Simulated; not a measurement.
Species: Np+. Configuration: [Rn] 5f4 6d1 7s1.

All-electron calculation, Dirac Kohn-Sham, Slater X-alpha with alpha = 0.759, spin-unpolarised, spherical densities, point nucleus; open shells fill j = l - 1/2 first. Program: a radial shooting solver on a logarithmic mesh with Libxc functionals.

Energy parts (eV):
total: -786933.35
kinetic: 971739.79
electron-nucleus: -2037047.69
Hartree: 292774.48
exchange: -14399.93

Orbitals (lengths in bohr, moments of r in powers of bohr; r(max) is where P^2 peaks; r(90%) holds 90 % of the orbital's charge):
orbital,occ.,eigenvalue (eV),r(max),<1/r>,r(90%),<r>,small-component weight
1s1/2,2,-119006.2,0.007953,125.5,0.0249,0.01342,1.31e-01
2s1/2,2,-22344.22,0.04771,31.79,0.0879,0.05553,3.09e-02
2p1/2,2,-21560.46,0.03393,31.68,0.0761,0.04490,3.11e-02
2p3/2,4,-17510.71,0.04301,23.09,0.0899,0.05527,2.61e-02
3s1/2,2,-5671.127,0.1347,11.55,0.214,0.1446,1.06e-02
3p1/2,2,-5313.919,0.1246,11.44,0.206,0.1358,1.06e-02
3p3/2,4,-4377.338,0.1426,9.166,0.231,0.1544,9.14e-03
3d3/2,4,-3813.050,0.1095,9.074,0.207,0.1330,9.04e-03
3d5/2,6,-3623.949,0.1143,8.620,0.214,0.1385,8.68e-03
4s1/2,2,-1461.376,0.2995,4.954,0.450,0.3140,3.88e-03
4p1/2,2,-1299.713,0.2953,4.840,0.453,0.3120,3.78e-03
4p3/2,4,-1053.593,0.3302,4.055,0.504,0.3489,3.22e-03
4d3/2,4,-796.4908,0.3175,3.879,0.511,0.3449,3.01e-03
4d5/2,6,-751.3100,0.3275,3.720,0.526,0.3559,2.88e-03
4f5/2,6,-412.5999,0.2773,3.460,0.532,0.3436,2.54e-03
4f7/2,8,-400.6708,0.2817,3.400,0.540,0.3490,2.48e-03
5s1/2,2,-332.2820,0.6198,2.210,0.920,0.6514,1.27e-03
5p1/2,2,-268.7699,0.6368,2.097,0.963,0.6765,1.17e-03
5p3/2,4,-209.2692,0.7091,1.804,1.08,0.7560,9.76e-04
5d3/2,4,-116.3169,0.7638,1.583,1.23,0.8432,7.80e-04
5d5/2,6,-107.4514,0.7875,1.522,1.27,0.8712,7.37e-04
5f5/2,4,-10.9329,1.004,0.9861,2.21,1.363,3.36e-04
5f7/2,0,-9.9330,1.023,0.9581,2.29,1.406,3.19e-04
6s1/2,2,-55.9848,1.314,0.9327,2.04,1.433,3.11e-04
6p1/2,2,-37.4408,1.431,0.8258,2.30,1.600,2.48e-04
6p3/2,4,-27.6537,1.629,0.7014,2.66,1.842,1.87e-04
6d3/2,1,-8.0392,2.238,0.4535,4.33,2.822,7.68e-05
6d5/2,0,-7.4113,2.350,0.4294,4.56,2.969,6.88e-05
7s1/2,1,-9.2301,3.253,0.3417,5.30,3.680,4.63e-05

The highest occupied level is 6d3/2 at -8.039 eV. The configuration is held as typed, so some empty levels lie below it. For comparison, the ionisation energy in NIST's Atomic Spectra Database is 11.5 eV (semi-empirical). In exact Kohn-Sham theory the highest level is minus the ionisation energy, but local and semilocal functionals leave it too shallow, through self-interaction and a potential that decays too fast; potentials with the right tail come closer. The density falls to 0.001 e/bohr^3 at r = 4.71 bohr.

Beside tabulated values, note that spin-unpolarised runs miss the spin-polarisation part of the exchange energy of open shells.

Run time: the calculation behind this needed 0.22 s on one thread (processor not recorded).
